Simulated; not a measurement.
Start from `[F][AlH][CH2]S` and change one atom or group to get `CO[CH2][AlH][F]`.

PBE0-D4/def2-TZVP geometries, multiplicity 1. Each molecule was computed in one conformer, which needn't be the lowest.

| property | `[F][AlH][CH2]S` |
| --- | --- |
| HOMO energy (PBE0/def2-TZVPP) / eV | -6.88 |
| HOMO–LUMO gap (B3LYP/def2-TZVPP) / eV | 5.34 |
| HOMO energy (PBE/def2-TZVPP) / eV | -5.63 |
| HOMO–LUMO gap (ωB97M-V/def2-TZVPP) / eV | 9.64 |
| HOMO energy (ωB97M-V/def2-TZVPP) / eV | -9.12 |
| LUMO energy (ωB97M-V/def2-TZVPP) / eV | 0.52 |

(1) What does the change do to each property? (An estimate is asked.)

## Answers

(1) The program gave:
```csv
property,`CO[CH2][AlH][F]`,shift
HOMO energy (PBE0/def2-TZVPP) / eV,-6.97,-0.09
HOMO–LUMO gap (B3LYP/def2-TZVPP) / eV,5.54,0.20
HOMO energy (PBE/def2-TZVPP) / eV,-5.57,0.06
HOMO–LUMO gap (ωB97M-V/def2-TZVPP) / eV,9.85,0.21
HOMO energy (ωB97M-V/def2-TZVPP) / eV,-9.26,-0.14
LUMO energy (ωB97M-V/def2-TZVPP) / eV,0.59,0.07
```

With PBE0 the HOMO falls by 0.09 eV and the LUMO rises by 0.05 eV, so the gap widens by about 0.14 eV. PBE moves the HOMO by 0.06 eV and ωB97M-V by -0.14 eV.

B3LYP here is the variant with VWN-RPA as its local correlation; programs differ in this.

Positive LUMOs are unbound, so they and the gaps depend on the basis.

Wall times of runs on species here (8 to 11 atoms): PBE0-D4/def2-TZVPP single point (2 runs), 2.5 to 3.7 s each on 2 to 4 threads; B97M-V/def2-TZVPP single point, 12 s on 2 threads; PBE0-D4/def2-TZVP relaxation (2 runs), 22 to 46 s each on 2 to 4 threads; PBE0-D4/def2-TZVP vibrational analysis, 2 min on 2 threads. The processor was Arm Neoverse V1. The hosts were shared, and the program was a development build.
